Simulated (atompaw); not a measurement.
# Pseudopotential generation for Al (Z = 13): PAW (atompaw), PBEsol, scalar-relativistic.

The input file (atompaw 4.2.0.5):

```
Al 13
GGA-PBESOL scalarrelativistic loggrid 1500 logderivrange -4 5 226
3 3 0 0 0 0
3 0 1
3 1 0
0 0 0
c
c
v
c
v
1
2.10 1.85 1.55 1.15
y
-1.1
n
y
-0.25
n
custom polynom vanderbiltortho sinc
2 0 ultrasoft
1.75
2.10
2.10
2.10
PWSCFOUT
UPFDX 0.0125d0 UPFXMIN -7.d0 UPFZMESH 13.d0
END
```

Command:

```bash
atompaw < Al.input > Al.log
```

Resulting log (summary file):

```
[... start of the log left out ...]
   3  1      0.0000000E+00 -1.2598502E+00

 Total energy
   Total                    :     -482.56165384253416
   Valence                  :      -36.44183007886633

 PAW parameters:
       lmax =            1
         rc =    2.1114097624791648
        irc =         1038
   rc_shape =    1.8616273671896579
    rc_vloc =    1.5534117456204628
    rc_core =    1.1518683152072668
   Vloc: Non norm-conserving form with l= 2;e=   0.0000E+00
   Projector type: polynomial pseudization + Vanderbilt ortho.
   Sinc^2 compensation charge shape zeroed at   1.8616E+00

 Number of basis functions     4
 No.   n  nodes  l      Energy         Cp coeff         Occ
  1    3    2    0   -0.1738288E+01 -0.4730863E+02  0.1000000E+01
  2  999    3    0   -0.1100000E+01 -0.5799498E+01  0.0000000E+00
  3    3    1    1   -0.1259850E+01  0.6020498E+03  0.0000000E+00
  4  999    2    1   -0.2500000E+00  0.9318829E+02  0.0000000E+00

 Eigenvalues of overlap operator (in the basis of projectors):
    1       -6.72116029E-02
    2        8.14135210E-01
    3        1.60215897E+02
    4        2.48550512E+03

The overlap operator has at least one negative eigenvalue!
It might be not positive definite...
Program is stopping.
This probably means that your projectors are too similar
or that your PAW basis is incomplete.
Advice: try to change your input parameters (f.i. : reference energies).
```

The run stopped because the overlap operator built from these waves and projectors is not positive definite.

The run took about 0.55 s on one core of a shared server CPU.
